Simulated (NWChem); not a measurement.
System: BH2SClF2; SMILES of its parts FB(F)Cl.S

Input file for NWChem:

```
start job
memory heap 200 mb stack 900 mb global 1100 mb
geometry units angstroms noautoz
  B      0.612816     0.636911    -0.012046
  F      1.295414     0.415930    -1.113971
  F      1.172714     0.369606     1.151188
  Cl    -0.865468     1.583835    -0.066558
  S     -0.619172    -1.939832    -0.075321
  H      0.467173    -2.601843     0.376697
  H     -1.128324    -1.809197     1.167901
end
basis spherical
  B library 6-31g*
  F library 6-31g*
  Cl library 6-31g*
  S library 6-31g*
  H library 6-31g*
end
dft
  xc xpbe96 cpbe96
  iterations 150
  mulliken
end
task dft energy
```

Parts of the log:

```
             Northwest Computational Chemistry Package (NWChem) 7.3.0
             --------------------------------------------------------

 C1  symmetry detected

                             Geometry "geometry" -> ""
                             -------------------------

 Output coordinates in angstroms (scale by  1.889725989 to convert to a.u.)

  No.       Tag          Charge          X              Y              Z
 ---- ---------------- ---------- -------------- -------------- --------------
    1 B                    5.0000     0.54379985     0.66964871    -0.00262665
    2 F                    9.0000     1.22723276     0.53982623    -1.11845680
    3 F                    9.0000     1.14908591     0.44730393     1.14726145
    4 Cl                  17.0000    -1.02857252     1.45217459    -0.01870679
    5 S                   16.0000    -0.40445383    -2.02381116    -0.08918027
    6 H                    1.0000     0.75445076    -2.57125600     0.33504679
    7 H                    1.0000    -0.90332379    -1.96714848     1.16374443

 Effective nuclear repulsion energy (a.u.)     269.2570563434

  pbe96 is a nonlocal functional; adding pw91lda local functional.

                                 NWChem DFT Module
                                 -----------------

 Summary of "ao basis" -> "ao basis" (spherical)
 ------------------------------------------------------------------------------
       Tag                 Description            Shells   Functions and Types
 ---------------- ------------------------------  ------  ---------------------
 B                           6-31g*                  6       14   3s2p1d
 F                           6-31g*                  6       14   3s2p1d
 Cl                          6-31g*                  8       18   4s3p1d
 S                           6-31g*                  8       18   4s3p1d
 H                           6-31g*                  2        2   2s

            General Information
            -------------------
          SCF calculation type: DFT
          Wavefunction type:  closed shell.
          No. of atoms     :     7
          No. of electrons :    58
           Alpha electrons :    29
            Beta electrons :    29
          Charge           :     0
          Spin multiplicity:     1
          Use of symmetry is: off; symmetry adaption is: off
          Maximum number of iterations: 150
          AO basis - number of functions:    82
                     number of shells:    38
          Convergence on energy requested:  1.00D-06
          Convergence on density requested:  1.00D-05
          Convergence on gradient requested:  5.00D-04

              XC Information
              --------------
          PerdewBurkeErnzerhof Exchange Functional  1.000
            Perdew 1991 LDA Correlation Functional  1.000 local
           PerdewBurkeErnz. Correlation Functional  1.000 non-local

             Grid Information
             ----------------
          Grid used for XC integration:  medium
          Radial quadrature: Mura-Knowles
          Angular quadrature: Lebedev.
          Tag              B.-S. Rad. Rad. Pts. Rad. Cut. Ang. Pts.
          ---              ---------- --------- --------- ---------
          B                   0.85       49           9.0       434
          F                   0.50       49          10.0       434
          Cl                  1.00       88          11.0       590
          S                   1.00       88          10.0       590
          H                   0.35       45          11.0       434
          Grid pruning is: on
          Number of quadrature shells:   413
          Spatial weights used:  Erf1

      Superposition of Atomic Density Guess
      -------------------------------------

 Sum of atomic energies:       -1081.17348129

      Non-variational initial energy
      ------------------------------

 Total energy =   -1082.322853
 1-e energy   =   -2032.980800
 2-e energy   =     681.400891
 HOMO         =      -0.319330
 LUMO         =       0.093210

     ---------------------------------------------
      Total Density - Mulliken Population Analysis
     ---------------------------------------------

    Atom       Charge   Shell Charges
 -----------   ------   -------------------------------------------------------
    1 B    5     3.79   2.00  0.46  0.82  0.21  0.17  0.14
    2 F    9     9.46   2.00  0.95  3.45  0.98  2.08  0.01
    3 F    9     9.47   2.00  0.95  3.45  0.98  2.09  0.01
    4 Cl  17    17.33   2.00  2.00  5.98  1.37  3.69  0.55  1.72  0.01
    5 S   16    16.49   2.00  2.00  5.98  1.32  3.08  0.56  1.52  0.04
    6 H    1     0.73   0.40  0.33
    7 H    1     0.73   0.40  0.33

   convergence    iter        energy       DeltaE   RMS-Dens  Diis-err
 ---------------- ----- ----------------- --------- --------- ---------
 d= 0,ls=0.0,diis     1  -1083.5095167192 -1.35D+03  1.86D-02  1.10D+00
 d= 0,ls=0.0,diis     2  -1083.3735492564  1.36D-01  1.02D-02  2.85D+00
 d= 0,ls=0.0,diis     3  -1083.6318639699 -2.58D-01  2.35D-03  5.51D-02
 d= 0,ls=0.0,diis     4  -1083.6349214608 -3.06D-03  1.41D-03  1.33D-02
 d= 0,ls=0.0,diis     5  -1083.6364999248 -1.58D-03  3.36D-04  7.99D-04
  Resetting Diis
 d= 0,ls=0.0,diis     6  -1083.6366169565 -1.17D-04  6.05D-05  2.68D-05
 d= 0,ls=0.0,diis     7  -1083.6366195027 -2.55D-06  4.79D-05  7.14D-06
 d= 0,ls=0.0,diis     8  -1083.6366178200  1.68D-06  3.07D-05  2.74D-05
 d= 0,ls=0.0,diis     9  -1083.6366201309 -2.31D-06  3.55D-06  8.18D-08
 d= 0,ls=0.0,diis    10  -1083.6366201413 -1.04D-08  7.35D-07  5.38D-09

         Total DFT energy =    -1083.636620141262
      One electron energy =    -2035.273603683332
           Coulomb energy =      761.536460423150
    Exchange-Corr. energy =      -79.156533224452
 Nuclear repulsion energy =      269.257056343372

 Numeric. integr. density =       57.999994760082

                       DFT Final Molecular Orbital Analysis
                       ------------------------------------

 Vector   27  Occ=2.000000D+00  E=-2.984647D-01
              MO Center= -7.8D-01,  1.2D+00, -1.6D-02, r^2= 2.2D+00
   Bfn.  Coefficient  Atom+Function         Bfn.  Coefficient  Atom+Function
  ----- ------------  ---------------      ----- ------------  ---------------
    50      0.584153  4 Cl py                49      0.336143  4 Cl px
    54      0.311373  4 Cl py                46     -0.229626  4 Cl py
    53      0.184043  4 Cl px                32     -0.142430  3 F  py
    18     -0.137397  2 F  py                45     -0.131894  4 Cl px
    36     -0.102365  3 F  py                22     -0.099423  2 F  py

 Vector   28  Occ=2.000000D+00  E=-2.828506D-01
              MO Center= -7.9D-01,  1.3D+00, -1.5D-02, r^2= 1.7D+00
   Bfn.  Coefficient  Atom+Function         Bfn.  Coefficient  Atom+Function
  ----- ------------  ---------------      ----- ------------  ---------------
    51      0.705328  4 Cl pz                55      0.365843  4 Cl pz
    47     -0.275637  4 Cl pz                17     -0.147502  2 F  px
    31      0.148180  3 F  px                35      0.103726  3 F  px
    21     -0.102737  2 F  px                32     -0.066765  3 F  py
    18      0.063776  2 F  py                36     -0.046827  3 F  py

 Vector   29  Occ=2.000000D+00  E=-2.470291D-01
              MO Center= -3.9D-01, -1.8D+00, -6.3D-02, r^2= 2.4D+00
   Bfn.  Coefficient  Atom+Function         Bfn.  Coefficient  Atom+Function
  ----- ------------  ---------------      ----- ------------  ---------------
    68      0.615721  5 S  py                72      0.380752  5 S  py
    67      0.266548  5 S  px                64     -0.235648  5 S  py
    50      0.194040  4 Cl py                71      0.170562  5 S  px
    54      0.107781  4 Cl py                63     -0.101918  5 S  px
    69      0.089136  5 S  pz                32      0.083271  3 F  py

 Vector   30  Occ=0.000000D+00  E=-2.610787D-02
              MO Center= -3.3D-01, -2.1D+00,  1.2D-01, r^2= 2.7D+00
   Bfn.  Coefficient  Atom+Function         Bfn.  Coefficient  Atom+Function
  ----- ------------  ---------------      ----- ------------  ---------------
    82     -0.930853  7 H  s                 80      0.891451  6 H  s
    71     -0.786548  5 S  px                67     -0.435007  5 S  px
    73      0.408515  5 S  pz                72      0.269271  5 S  py
    69      0.223157  5 S  pz                81     -0.210550  7 H  s
    79      0.204476  6 H  s                 63      0.151940  5 S  px

 Vector   31  Occ=0.000000D+00  E=-1.130542D-02
              MO Center=  2.9D-01,  2.4D-01,  2.8D-03, r^2= 2.9D+00
   Bfn.  Coefficient  Atom+Function         Bfn.  Coefficient  Atom+Function
  ----- ------------  ---------------      ----- ------------  ---------------
     4      0.548684  1 B  py                 8      0.448256  1 B  py
     6     -0.395639  1 B  s                 80      0.367270  6 H  s
     7      0.303204  1 B  px                72      0.290372  5 S  py
     3      0.269626  1 B  px                54     -0.267896  4 Cl py
    70     -0.247068  5 S  s                 82      0.215758  7 H  s

 Vector   32  Occ=0.000000D+00  E= 1.319508D-02
              MO Center= -1.7D-01, -2.0D+00,  4.1D-01, r^2= 3.4D+00
   Bfn.  Coefficient  Atom+Function         Bfn.  Coefficient  Atom+Function
  ----- ------------  ---------------      ----- ------------  ---------------
    82     -1.202698  7 H  s                 80     -1.189942  6 H  s
    70      1.107231  5 S  s                 73      0.853045  5 S  pz
    66      0.481656  5 S  s                 69      0.406342  5 S  pz
    71      0.364089  5 S  px                 8      0.209293  1 B  py
    67      0.162310  5 S  px                62     -0.161197  5 S  s

     ---------------------------------------------
      Total Density - Mulliken Population Analysis
     ---------------------------------------------

    Atom       Charge   Shell Charges
 -----------   ------   -------------------------------------------------------
    1 B    5     4.50   2.00  0.53  1.37  0.12  0.32  0.18
    2 F    9     9.19   2.00  0.94  3.32  0.98  1.94  0.01
    3 F    9     9.20   2.00  0.94  3.32  0.98  1.95  0.01
    4 Cl  17    17.15   2.00  2.00  5.97  1.40  3.65  0.53  1.58  0.02
    5 S   16    16.27   2.00  2.00  5.97  1.37  3.08  0.55  1.25  0.05
    6 H    1     0.84   0.50  0.35
    7 H    1     0.84   0.50  0.34

     -------------------------------------------
      Total Density - Lowdin Population Analysis
     -------------------------------------------

    Atom       Charge   Shell Charges
 -----------   ------   -------------------------------------------------------
    1 B    5     5.21   1.97  0.41  1.23  0.31  0.84  0.45
    2 F    9     8.96   1.99  0.90  3.17  0.77  2.10  0.02
    3 F    9     8.97   1.99  0.90  3.17  0.77  2.11  0.02
    4 Cl  17    16.96   2.00  1.99  5.91  1.14  3.35  0.63  1.92  0.02
    5 S   16    16.16   2.00  1.99  5.90  1.13  2.81  0.60  1.69  0.06
    6 H    1     0.87   0.48  0.39
    7 H    1     0.87   0.47  0.39

     Multipole analysis of the density
     ---------------------------------

     L   x y z        total         alpha         beta         nuclear
     -   - - -        -----         -----         ----         -------
     0   0 0 0     -0.000000    -29.000000    -29.000000     58.000000

     1   1 0 0      0.196553      0.098277      0.098277     -0.000000
     1   0 1 0     -0.647626     -0.323813     -0.323813      0.000000
     1   0 0 1      0.494757      0.247378      0.247378     -0.000000

     2   2 0 0    -30.927431   -102.785058   -102.785058    174.642686
     2   1 1 0     -0.825361     -0.324264     -0.324264     -0.176833
     2   1 0 1     -0.837683      0.277760      0.277760     -1.393203
     2   0 2 0    -29.693319   -226.484696   -226.484696    423.276074
     2   0 1 1     -2.161231      1.685162      1.685162     -5.531554
     2   0 0 2    -31.155702    -59.687961    -59.687961     88.220219
```

Level: PBE/6-31G* (spherical d). Coordinates come from a PBE0/def2-SVP optimisation.
